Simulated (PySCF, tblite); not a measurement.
Compound: C6H13NO2Si.
Geometry (GFN2-xTB, Å), atoms numbered from 1 in this order:
```
atom  x, y, z in Å
C1    -2.873    1.648    0.932
N2    -1.789    1.166    0.548
Si3   -1.323    0.050   -0.677
C4    -0.387   -1.331    0.268
C5    -0.784   -2.730   -0.188
C6     1.113   -1.145    0.086
O7     1.483    0.172    0.485
C8     2.128    0.946   -0.388
C9     2.373    2.314    0.194
O10    2.472    0.595   -1.487
H11   -2.879    2.361    1.754
H12   -3.849    1.410    0.499
H13   -2.378   -0.587   -1.482
H14   -0.470    0.856   -1.544
H15   -0.597   -1.240    1.338
H16   -1.845   -2.900   -0.023
H17   -0.576   -2.862   -1.248
H18   -0.227   -3.488    0.363
H19    1.400   -1.294   -0.960
H20    1.680   -1.845    0.712
H21    3.444    2.460    0.320
H22    2.010    3.066   -0.501
H23    1.868    2.407    1.149
```

Jobs on this species (23 atoms, 86 electrons) with PySCF (density fitting) and tblite. Hardware of each: one thread, Arm Neoverse V1 (aarch64) (shared host). Times come from a shared host and carry two figures at best.

| level and settings | work | basis functions | SCF cycles | wall time |
| --- | --- | --- | --- | --- |
| PBE0/pcSseg-1 | shieldings, charges and field gradients, density and orbital grids written | 242 | ? | ? |
| GFN2-xTB | Hessian by finite differences | – | – | – |
| GFN2-xTB | L-BFGS relaxation | – | – | – |

Fill in the missing figures.

- PBE0/pcSseg-1; shieldings, charges and field gradients, density and orbital grids written: 80 s, 15 SCF cycles
